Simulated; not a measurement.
All-electron atom: the bohrium ion Bh1.75+ in [Rn] 5f14 7s2 6d(up 3, down 0.25) (fractional occupations, a model configuration). Calculated with a radial shooting solver on a logarithmic mesh with Libxc functionals: scalar-relativistic Kohn-Sham, PBEsol, spin-polarised, spherical densities, point nucleus.

X-ray form factor f0, the Fourier transform of the density (f0(0) = 105.25):

sin(theta)/lambda (1/angstrom)  f0 (electrons)
0.05                                   104.084
0.1                                    100.921
0.15                                    96.527
0.2                                     91.637
0.25                                    86.709
0.3                                     81.952
0.4                                     73.200
0.5                                     65.598
0.6                                     59.168
0.8                                     49.285
1                                       42.218
1.25                                    35.770
1.5                                     30.779
2                                       22.925

Time and hardware: the run behind this took 0.52 s on one thread (processor not recorded).
